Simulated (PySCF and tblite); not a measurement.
Values are calculated unless marked as measured or tabulated.
## Conformers and averaged properties: C₄H₆O₃, numbered as in [CH3:1][O:2]/[CH:3]=[CH:4]/[C:5](=[O:6])[OH:7]

Geometries GFN2-xTB; weights from PBE0-D3(BJ)/def2-SVP (IEF-PCM, cyclohexane) energies and GFN2-xTB thermal corrections, with symmetry numbers and mirror pairs. Conformers within 3 kcal/mol (GFN2-xTB free energy) were kept, 10 at most. GIAO shieldings: WP04/pcSseg-1 (IEF-PCM, cyclohexane). Shifts are against TMS (¹H), TMS (¹³C) at the same level. Programs: PySCF with density fitting and tblite.

Torsions listed: C1–O2–C3–C4, C3–C4–C5–O7, O6–C5–O7–H7.

```
conformer           shape  symmetry  E(GFN2) kcal/mol  E(DFT) kcal/mol  G(298.15 K) kcal/mol  weight %  dipole D
        1    0°, 180°, 0°        Cs              0.00             0.00                  0.00      65.6      3.30
        2      0°, 0°, 0°        Cs              0.53             0.51                  0.55      26.1      2.74
        3  180°, 180°, 0°        Cs              1.93             2.03                  1.37       6.5      2.50
        4   -179°, 0°, 0°        Cs              2.88             2.84                  2.14       1.8      4.94
```

Weights (%) against temperature:

| T (K) | 1 | 2 | 3 | 4 | S(mix) cal/mol/K |
| --- | --- | --- | --- | --- | --- |
| 150 | 84.8 | 14.7 | 0.5 | 0.0 | 0.90 |
| 200 | 77.4 | 20.4 | 1.9 | 0.3 | 1.22 |
| 250 | 71.0 | 24.1 | 4.1 | 0.9 | 1.50 |
| 298.15 | 65.6 | 26.1 | 6.5 | 1.8 | 1.74 |
| 400 | 56.5 | 27.8 | 11.4 | 4.4 | 2.11 |

Averaged shifts at 298.15 K. ¹H: 7.68 (H3, 1H), 4.89 (H4, 1H), 3.85 (H1, 3H) ppm. ¹³C: 174.3 (C5), 173.7 (C3), 98.5 (C4), 60.2 (C1) ppm.

Coordinates of conformer 1 (Å):

```xyz
13

C    -2.288   -0.083    0.534
O    -1.433   -1.204    0.426
C    -0.137   -0.984    0.228
C     0.510    0.184    0.109
C     1.951    0.191   -0.105
O     2.666   -0.779   -0.194
O     2.437    1.445   -0.200
H    -3.288   -0.481    0.691
H    -2.268    0.514   -0.382
H    -2.003    0.546    1.382
H     0.418   -1.912    0.163
H     0.036    1.149    0.161
H     3.395    1.413   -0.342
```

Coordinates of conformer 2 (Å):

```xyz
13

C    -2.317    0.082    0.003
O    -1.431   -1.005    0.184
C    -0.126   -0.781    0.050
C     0.496    0.368   -0.245
C     1.945    0.462   -0.360
O     2.546    1.476   -0.625
O     2.592   -0.703   -0.140
H    -2.234    0.490   -1.008
H    -2.119    0.874    0.730
H    -3.318   -0.316    0.157
H     0.440   -1.689    0.214
H    -0.025    1.296   -0.417
H     3.546   -0.555   -0.234
```

The minima are those of GFN2-xTB; planar forms about aryl–S or allylic bonds may be saddles in DFT. H on N, O and S are left out: they exchange, and hydrogen bonds move them by several ppm. Shifts are unscaled: against experiment ¹³C can be off by 15 ppm or more and ¹H by 0.8 ppm.

Search and properties took 59 s on 1 thread of AMD EPYC 9R45 96-Core, shared host (rough), launched as `OMP_NUM_THREADS=1 python ens_run.py task.json out`.


Conformer gaps in def2-SVP on xTB geometries can be 2 kcal/mol too large for S=O, P=O and other polar bonds.